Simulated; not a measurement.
fac-CrBr3(THF)3 (C12H24Br3CrO3). Charge 0, multiplicity 4. Geometry PBE-D4/def2-SVP; atoms count from 1.

```xyz
43

Br   -0.622   -1.831    2.885
Br   -1.888    1.515    2.489
Br   -3.233   -1.166    0.501
C    -0.092    2.219   -0.563
C    -0.663    3.296   -1.476
C    -2.149    3.247   -1.100
C    -2.402    1.752   -0.949
C    -0.469   -1.308   -1.822
C    -0.242   -2.621   -2.560
C    -0.866   -3.623   -1.581
C    -0.417   -3.085   -0.228
C     2.062   -0.524    0.849
C     3.319   -0.049    1.566
C     2.757    0.309    2.946
C     1.428    0.972    2.600
Cr   -1.054   -0.272    1.078
O    -1.117    1.187   -0.515
O    -0.287   -1.634   -0.415
O     1.001    0.342    1.343
H     0.845    1.754   -0.926
H     0.065    2.602    0.468
H    -0.193    4.283   -1.300
H    -0.516    3.029   -2.544
H    -2.314    3.752   -0.126
H    -2.815    3.711   -1.853
H    -3.161    1.493   -0.188
H    -2.669    1.259   -1.908
H     0.245   -0.502   -2.081
H    -1.507   -0.937   -1.963
H    -0.717   -2.623   -3.561
H     0.842   -2.819   -2.693
H    -1.972   -3.585   -1.647
H    -0.540   -4.669   -1.746
H    -1.137   -3.259    0.593
H     0.581   -3.466    0.080
H     2.094   -0.428   -0.254
H     1.812   -1.571    1.118
H     4.102   -0.832    1.594
H     3.746    0.847    1.066
H     2.570   -0.612    3.534
H     3.416    0.975    3.537
H     0.631    0.812    3.348
H     1.527    2.061    2.403
```

Single mean-field runs in def2-TZVP are fitted with def2-universal-jkfit. Another isomer (quartet) lies 0.16 eV lower at PBE0-D4/def2-TZVP; other spin states weren't run for this one.

Estimate the Mulliken populations of the heavy atoms from the PBE0/def2-TZVP orbitals of the program.


```csv
atom,charge (e),spin (α − β),d electrons
Br1,-0.32,-0.07,–
Br2,-0.32,-0.07,–
Br3,-0.32,-0.07,–
C4,-0.08,0.00,–
C5,-0.17,0.00,–
C6,-0.18,0.00,–
C7,-0.09,0.00,–
C8,-0.08,0.00,–
C9,-0.17,0.00,–
C10,-0.18,0.00,–
C11,-0.09,0.00,–
C12,-0.08,0.00,–
C13,-0.17,0.00,–
C14,-0.18,0.00,–
C15,-0.09,0.00,–
Cr16,0.28,3.30,4.62
O17,-0.28,-0.03,–
O18,-0.28,-0.03,–
O19,-0.28,-0.03,–
```
Mulliken values depend strongly on the basis.

Where does the spin sit?

Summed by element: Br -0.21, C -0.01, Cr 3.30, O -0.09, H 0.01, of 3 unpaired in all. Largest on single atoms: Cr16 3.30, Br1 -0.07, Br3 -0.07.

And the Mayer bond orders between heavy atoms (over 0.3)?

Br1–Cr16 1.05 (2.42 Å); Br2–Cr16 1.05 (2.42 Å); Br3–Cr16 1.05 (2.42 Å); Cr16–O17 0.33 (2.16 Å); Cr16–O18 0.33 (2.16 Å); Cr16–O19 0.33 (2.16 Å); C4–C5 1.03 (1.52 Å); C4–O17 0.87 (1.46 Å); C5–C6 1.00 (1.53 Å); C6–C7 1.02 (1.52 Å); C7–O17 0.84 (1.47 Å); C8–C9 1.03 (1.52 Å); C8–O18 0.87 (1.46 Å); C9–C10 1.00 (1.53 Å); C10–C11 1.02 (1.52 Å); C11–O18 0.84 (1.47 Å); C12–C13 1.03 (1.52 Å); C12–O19 0.87 (1.46 Å); C13–C14 1.00 (1.53 Å); C14–C15 1.02 (1.52 Å); C15–O19 0.84 (1.47 Å).
